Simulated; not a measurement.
CH3AgNO (charge +1), closed shell: a pair in one relaxed arrangement.

The input file, in.yaml:

```yaml
crystal:
  periodic: [false, false, false]
  atoms:
    - {symbol: Ag, position_ang: [-0.352709, -1.387307, -2.578268]}
    - {symbol: N, position_ang: [-0.442679, 0.671637, 0.584193]}
    - {symbol: C, position_ang: [0.519879, -0.176294, 0.283450]}
    - {symbol: O, position_ang: [0.594052, -0.870742, -0.736204]}
    - {symbol: H, position_ang: [-1.229768, 0.823140, -0.027826]}
    - {symbol: H, position_ang: [-0.408833, 1.192563, 1.446099]}
    - {symbol: H, position_ang: [1.319958, -0.252896, 1.028555]}
basis:
  gaussian: {orbitals: "def2-TZVPPD.json"}
total_charge: 1
hamiltonian: {xc: {name: B97M-V}}
```

The basis file named in the input lies beside it (Basis Set Exchange, JSON).

Launched with

```bash
dft run in.yaml --threads 4 --pin off --events-out ev --progress --plain --max-ram 9574MiB
```

Output of the program:

```
Functional definition: B97M-V
  name "B97M-V"
  cite "Mardirossian & Head-Gordon, J. Chem. Phys. 142, 074111 (2015) doi:10.1063/1.4907719"
  cite "Becke, J. Chem. Phys. 107, 8554 (1997) doi:10.1063/1.475007"
  cite "Vydrov & Van Voorhis, J. Chem. Phys. 133, 244103 (2010) doi:10.1063/1.3521275"
  # Of w^i u^j: cxij and so on, Table III.
  parameter cx00 = 1.000
  parameter cx01 = 1.308
  parameter cx02 = 1.901
  parameter cx10 = 0.416
  parameter cx11 = 3.070
  parameter css00 = 1.000
  parameter css02 = -1.855
  parameter css10 = -5.668
  parameter css32 = -20.497
  parameter css42 = -20.364
  parameter cos00 = 1.000
  parameter cos01 = 1.573
  parameter cos03 = -6.298
  parameter cos10 = 2.535
  parameter cos32 = -6.427
  parameter b = 6.0
  parameter c = 0.01
  gx(w, u) = cx00 + cx01*u + cx02*u^2 + (cx10 + cx11*u)*w
  gss(w, u) = css00 + css02*u^2 + css10*w + (css32*w^3 + css42*w^4)*u^2
  gos(w, u) = cos00 + cos01*u + cos03*u^3 + cos10*w + cos32*w^3*u^2
  exchange = spin_sum(e_x_unif_s*gx(b97_w, b97_u_x))
  correlation = spin_sum(e_c_pw_mod_same_spin*gss(b97_w, b97_u_same))
      + integral(e_c_pw_mod_opposite_spin*gos(b97_w_opposite, b97_u_opposite)) + vv10(b, c)
1058 factors; their error is unknown
mean field evaluation 1: about -8600.0872 eV, gradient 1.0e2 eV
mean field evaluation 2: about -8512.4207 eV, gradient 2.1e2 eV
mean field evaluation 4: about -8616.9105 eV, gradient 1.5e1 eV
mean field evaluation 8: about -8617.4051 eV, gradient 1.6e-1 eV
mean field evaluation 16: about -8617.3977 eV, gradient 1.8e-3 eV
mean field -8617.39771039 eV, -316.6835247750 hartree, gradient 1.3e-5 eV, S^2 0.000000; 0 other end points of the search recorded, 0 dependent functions left out
reference -8617.39778168 eV, -316.6835273947 hartree; 21, 21 occupied and 200, 200 virtual orbitals, 1058 factors
Total energy: -8617.39778168 eV, -316.6835273947 hartree
```

Hardware: 4 CPU threads of an Arm Neoverse V1, shared host. Wall time about 8.5 s.
